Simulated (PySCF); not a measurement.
Compound: BCl2(CF3), CBCl₂F₃.
SMILES: `B(Cl)(C(F)(F)F)Cl`

The closed-shell ground state was solved at several levels (PySCF, density fitting, gas phase, non-relativistic). Isolated species at its PBE0-D3(BJ)/def2-SVP geometry, gas phase.

```csv
level,basis functions,HOMO (eV),LUMO (eV),gap (eV),dipole (D)
PBE0/pcSseg-1,133,-9.85,-2.49,7.36,1.30
wB97X-D/def2-SVPD,163,-11.77,-0.70,11.07,1.44
```

Question: What might B3LYP/pcSseg-1 (133 basis functions) give for the same quantities?

Answer: HOMO -9.57 eV, LUMO -2.63 eV, gap 6.94 eV, dipole 1.33 D.

Question: Over all these levels, which gives the widest orbital gap and which the narrowest?

Answer: wB97X-D/def2-SVPD (range-separated hybrid) has the widest, 11.07 eV, and B3LYP/pcSseg-1 (global hybrid, 20 % exact exchange) the narrowest, 6.94 eV. Functional and basis both differ between the two, so the spread mixes both effects.

Question: How far do the dipole and the HOMO energy spread over the levels?

Answer: The dipole runs from 1.30 to 1.44 D (mean 1.36 D) and the HOMO from -11.77 to -9.57 eV.

Wall times with 7 atoms in the input: B3LYP/pcSseg-1 NMR shielding, 22 s; PBE0/pcSseg-1 NMR shielding, 36 s; TDDFT wB97X-D/def2-SVPD, 54 s. They ran on one thread of Intel Xeon at 2.5 GHz. Each time covers all that its run computed. The hosts were shared, so the times are rough.
